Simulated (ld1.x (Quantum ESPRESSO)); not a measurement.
# plutonium (Pu): ultrasoft pseudisation with PBE, scalar-relativistic reference atom.

* Element: plutonium
* Generator: ld1.x (Quantum ESPRESSO) 7.5
* Type: ultrasoft
* Functional: PBE
* Relativity: scalar-relativistic
* Frozen core: [Xe] 4f14 5d10
* Valence charge: 16
* Reference configuration: 5f6 6s2 6p6 6d1 7s1 7p0
* Partial waves: 6s (bound): rcut 2.15, rcutus 2.30 bohr; 7s (bound): rcut 2.15, rcutus 2.30 bohr; 6p (bound): rcut 2.45, rcutus 2.80 bohr; 7p (bound, empty): rcut 2.45, rcutus 2.80 bohr; 6d (bound): rcut 3.95, rcutus 4.30 bohr; 6d channel at 4.05 Ry: rcut 3.95, rcutus 4.30 bohr; 5f (bound): rcut 1.15, rcutus 1.60 bohr; 5f channel at 2.05 Ry: rcut 1.15, rcutus 1.60 bohr
* Local potential: all-electron potential smoothed inside 2.22 bohr (lloc = -1)
* Core correction: none
* Augmentation charge: PSQ, radius 0.95 bohr

Poles of the logarithmic derivatives, all-electron (AE) and pseudo (PS). s: poles at 0.1, 2.8 (AE) and 0.1, 2.8 (PS) Ry. d: poles at 0.1, 2.1 (AE) and 0.1, 1.7, 4.7 (PS) Ry. f: poles at -0.1, 1.5, 4.0 (AE) and -0.1, 1.5, 4.0 (PS) Ry. Test radius 4.66 bohr.

- Configuration tests: test run stopped at test 4 of 7 (negative rho)
- Lowest eigenvalue of the overlap operator: -0.08 (p channel); it is negative, so in a basis up to 400 Ry S is not positive definite and the file is unfit for use
- Density cutoff estimated by the generator: 592 Ry

The ghost test of this file was not conclusive. Its overlap operator is not positive definite in a basis up to 400 Ry (lowest eigenvalue p -0.08), so the file is unfit for use: the generalised eigenproblem breaks down once the basis is large enough, and its test numbers describe a broken file.

Cost: the run behind this took 2.6 s (wall time) on one thread (processor not recorded).
